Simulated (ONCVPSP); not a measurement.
# neptunium (Np), ONCV: configuration errors across variants

ONCVPSP 4.0.1 input, shortened (lines: element, Z, core and valence counts, functional; n l f; lmax; l rc ep ncon nbas qcut; lloc lpopt rc5 dvloc0; l nproj debl; icmod fcfact rcfact), PBE, scalar-relativistic:

```
  Np 93.00   12    6        4      upf
    1    0    2.00
    2    0    2.00
    2    1    6.00
    3    0    2.00
    3    1    6.00
    3    2   10.00
    4    0    2.00
    4    1    6.00
    4    2   10.00
    4    3   14.00
    5    0    2.00
    5    1    6.00
    5    2   10.00
    5    3    4.00
    6    0    2.00
    6    1    6.00
    6    2    1.00
    7    0    1.00
    3
    0    2.05    0.00    3    6    5.80
    1    1.70    0.00    3    8    5.80
    2    1.45    0.00    4    9   12.80
    3    1.20    0.00    4    8    8.40
    3    5    1.20    0.00
    0    2    2.60
    1    1    2.50
    2    2    3.60
    3    0    1.20
    4    0.60    0.00
```

All-electron excitation energies from the reference (eV): (1) 5d10 5f4 6s2 6p6 6d1 7s2 -6.817; (2) 5d10 5f4 6s2 6p6 6d1 7s0 12.254; (3) 5d10 5f4 6s2 6p6 6d0 7s0 30.602.

3 further variants failed, have other tests or another functional or relativity, and are left out.

A true bound ghost makes a file unfit for plane-wave use even where its test errors are small: the radial tests pick states by their node count and pass the ghost by.

Errors AE − PS in meV (a dash: test not solved or not reliable):

| change | (1) | (2) | (3) | bound ghosts | GHOST(+) flags above zero |
| --- | --- | --- | --- | --- | --- |
| base | +3.8 | -6.5 | -13 | p | s |
| f: nproj 1; local potential polynomial inside 0.85 bohr (lpopt 5, dvloc0 -1 Ha) | +3.8 | -6.4 | -12 | s, p | s |
| all radii but the core radius scaled by about 1.05 (s 2.14, p 1.78, d 1.52, f 1.26 bohr) | +3.8 | -6.6 | -14 | p | s |
| d: rc 1.42 | +3.8 | -6.5 | -13 | p | s |

Problem. Give the same row for: core correction Teter function, fcfact 4.75, rcfact 1.35.

Solution. +3.8, -6.4, -13; bound ghosts: p; GHOST(+) flags above zero: s.

Time and hardware: 5 timed runs behind this took 5.3 to 9.1 s of wall time each (median 8.6 s), on one thread (processor not recorded).
